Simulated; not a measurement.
Results of a calculation; reference values are marked as such.
Correlation energies from several functionals, in hartree. Species: Be+ [He] 2s1; K [Ar] 4s1. Level of theory: non-relativistic Kohn-Sham, PBE, spin-polarised, spherical densities, point nucleus (a radial shooting solver on a logarithmic mesh with Libxc functionals). Every spin shell is full or empty, so the densities are truly spherical. Functionals are evaluated on that one density, not self-consistently.

functional	Be+	K
PW92	-0.17273	-1.4889
PZ	-0.17194	-1.4864
Wigner	-0.10851	-0.94762
Chachiyo	-0.16931	-1.4628
PBEsol	-0.068684	-0.84921
LYP	-0.061587	-0.78142
PW91	-0.061942	-0.79943
AM05	-0.15102	-1.3537
OP (B88)	-0.068490	-0.75287
TPSS	-0.052096	-0.73380
r2SCAN	-0.050405	-0.72931
Tao-Mo	-0.037114	-0.67548

Of two timed runs behind this, the shorter needed 0.06 s of wall time and the longer 0.11 s, on one thread (processor not recorded).
